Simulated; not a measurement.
Species: Md2+. Configuration: [Rn] 5f12 7p1 (not the ground configuration). Method: scalar-relativistic Kohn-Sham, BLYP, spin-polarised, spherical densities, point nucleus; open shells are filled with parallel spins first (spin-orbit coupling, left out, can overturn this in heavy ions); computed with a radial shooting solver on a logarithmic mesh with Libxc functionals.

Local quantities along the radius. ELF = 1/(1 + alpha^2) is the electron localisation function; alpha = (tau - tau_W)/tau_unif compares the Pauli kinetic energy density with that of the uniform gas (summed over spins); s = |grad rho|/(2 (3 pi^2)^(1/3) rho^(4/3)) is the reduced gradient; -r V(r) is the screened charge that the Kohn-Sham potential of spin up presents (atomic units); r v_xc is r times the local exchange-correlation potential of spin up (hartree bohr). tau is taken from the large components.

r (bohr)     ELF    alpha       s  -r V(r)   r v_xc
0.0008041  1.000  0.01673   1.075    100.5  -0.1712
0.001107   1.000  0.02037  0.9217    100.2  -0.1981
0.001537   0.999  0.02608  0.8099    99.86  -0.2332
0.002117   0.999  0.03518  0.7384    99.41  -0.2750
0.002915   0.997  0.05124  0.6995    98.81  -0.3236
0.004015   0.993  0.08245  0.6911    97.99  -0.3764
0.005529   0.978   0.1502  0.7114    96.91  -0.4285
0.007614   0.911   0.3133  0.7509    95.49  -0.4729
0.01057    0.659   0.7199  0.7609    93.60  -0.5053
0.01456    0.366    1.317  0.6159    91.20  -0.5320
0.02004    0.395    1.238  0.3538    88.17  -0.6036
0.0276     0.660   0.7184  0.2890    84.41  -0.7560
0.03801    0.741   0.5906  0.3978    79.74  -0.8716
0.05235    0.494    1.013  0.4729    74.10  -0.8973
0.07209    0.377    1.285  0.2561    67.47  -0.9545
0.1001     0.674   0.6958  0.2477    59.78   -1.194
0.1378     0.551   0.9027  0.4327    51.47   -1.220
0.1898     0.354    1.350  0.2140    42.70   -1.214
0.2614     0.700   0.6551  0.2547    34.05   -1.502
0.36       0.498    1.003  0.5315    26.03   -1.373
0.4957     0.375    1.292  0.2757    19.07   -1.274
0.6881     0.632   0.7629  0.3549    13.02   -1.453
0.9476     0.462    1.079  0.4861    8.472   -1.356
1.305      0.511   0.9775  0.5680    5.573   -1.254
1.797      0.461    1.081  0.9790    3.947   -1.025
2.475      0.087    3.241   1.760    3.136  -0.7427
3.408      0.110    2.842   1.171    2.823  -0.6643
4.731      0.392    1.245   1.963    2.602  -0.5660
6.516      0.111    2.830   5.478    2.380  -0.3771
8.973      0.003    18.93   21.95    2.229  -0.2291

On this mesh the ELF has minima near r = 0.017, 0.061, 0.16, 0.42, 1.1, 2.9 bohr, which separate the shells, and maxima near 0.038 (0.74), 0.12 (0.69), 0.26 (0.70), 0.69 (0.63), 1.5 (0.53), 4.7 (0.39).

Self-consistent cycle (total energy in hartree, residual of the potential): 1: -35632.94969, 2e+01; 2: -35653.13402, 1e+01; 3: -35654.96060, 2e+00; 4: -35654.08596, 9e-01; 5: -35654.24250, 2e-01; 6: -35654.27438, 6e-02; 7: -35654.27657, 9e-03; 8: -35654.27661, 5e-03; 9: -35654.27663, 5e-04; 10: -35654.27664, 2e-04; 11: -35654.27664, 2e-05; 12: -35654.27664, 1e-06; 13: -35654.27664, 4e-07; 14: -35654.27664, 3e-08; 15: -35654.27664, 2e-08.

The run behind this took 0.4 s on one thread of Arm Neoverse V2. The host was shared, so the time is rough.
